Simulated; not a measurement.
`[CH3][Sn]([CH3])([F])[F]` → `[F][Sn][F]` + ethane at 700 K and 1 bar (stannylene formation by 1,1-elimination).

Isolated molecules relaxed with PBE0-D4/def2-TZVP; ΔE leaves out vibrations. CCSD(T)/CBS is the MP2 limit (def2-TZVPP, def2-QZVPP) plus CCSD(T) − MP2 in def2-TZVPP, frozen cores. This one scheme is used for every species. def2 core potentials past Kr. For Sn outer-core shells are correlated without core-valence functions, which leaves a few kJ/mol of doubt a bond.

| species | CCSD(T)/CBS energy (Eh) | H − E (kJ/mol) | S (J/(mol·K)) |
| --- | --- | --- | --- |
| `[CH3][Sn]([CH3])([F])[F]` | -493.41870 | 287.1 | 520.7 |
| `[F][Sn][F]` | -413.70076 | 42.3 | 327.6 |
| `CC` | -79.71954 | 238.1 | 289.3 |

H − E and S are ideal-gas, rigid-rotor, harmonic terms from PBE0-D4/def2-TZVP. 1 Eh = 2625.50 kJ/mol, R = 8.31446 J/(mol·K).

Question: By hand: ΔE, ΔH, ΔS and ΔG.

Answer: ΔE = (-413.70076) + (-79.71954) − (-493.41870) = -0.00160 Eh = -4.2 kJ/mol. Δ(H − E) = 42.3 + 238.1 − 287.1 = -6.7, so ΔH = -10.9 kJ/mol. ΔS = 327.6 + 289.3 − 520.7 = 96.2 J/(mol·K). ΔG = -10.9 − 700 × (96.2)/1000 = -78.2 kJ/mol.

Question: By hand: the equilibrium constant, and the temperature at which ΔG would vanish if ΔH and ΔS stayed fixed.

Answer: log₁₀ K = −ΔG/(RT ln 10) = 5.8. ΔH and −TΔS have one sign here, so there is no such temperature.

The number of gas molecules changes by +1, which sets the sign of ΔS. A doubt of 5 kJ/mol in ΔE shifts log₁₀ K by 0.4 here. Modes under 60 cm⁻¹, often nearly free rotors, make the harmonic entropy too high. These are equilibria of isolated gas molecules and say nothing of rates. Largest T1 diagnostic: 0.017 (customary marks: 0.02 for closed shells, 0.045 for open ones).

Wall times of runs on species here (3 to 11 atoms): PBE0-D4/def2-TZVPP single point (3 runs), 0.65 to 2.7 s each on 2 to 4 threads; CCSD(T)/def2-TZVPP single point (3 runs), 2.9 s to 4.4 min each on 2 to 4 threads; MP2/def2-QZVPP single point, 18 s on 4 threads; CCSD(T)/def2-QZVPP single point (2 runs), 22 s to 4.8 min each on 2 to 4 threads. The processor was Arm Neoverse V1 (where recorded). Some hosts were shared with other jobs. The program was a development build.
